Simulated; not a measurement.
Correlation energies from several functionals, in hartree. Species: H 1s1; O+ [He] 2s2 2p3; Cd [Kr] 4d10 5s2; Lu3+ [Xe] 4f14. All-electron calculation, non-relativistic Kohn-Sham, LDA (Slater exchange, Perdew-Wang correlation), spin-polarised, spherical densities, point nucleus. Program: a radial shooting solver on a logarithmic mesh with Libxc functionals. Every spin shell is full or empty, so the densities are truly spherical. Functionals are evaluated on that one density, not self-consistently.

| functional | H | O+ | Cd | Lu3+ |
|---|---|---|---|---|
| PW92 | -0.021698 | -0.45861 | -4.5507 | -7.1115 |
| VWN5 | -0.021658 | -0.46126 | -4.5705 | -7.1415 |
| Wigner | 0 | -0.27347 | -2.5603 | -3.7002 |
| Chachiyo | -0.021735 | -0.44359 | -4.4895 | -7.0318 |
| PBE | -0.0057148 | -0.18731 | -2.5332 | -4.1279 |
| AM05 | -0.018959 | -0.40938 | -4.2347 | -6.6856 |
| OP (B88) | 0 | -0.20856 | -2.3505 | -3.6443 |
| TPSS | 0 | -0.19255 | -2.5359 | -4.1274 |
| SCAN | 0 | -0.18918 | -2.5409 | -4.1797 |
| r2SCAN | 0 | -0.19039 | -2.5564 | -4.1960 |
| B95 | 0 | -0.20730 | -3.0771 | -5.1370 |

Time and hardware: 4 timed runs behind this took 0.06 to 0.28 s of wall time each, on one thread (processor not recorded).
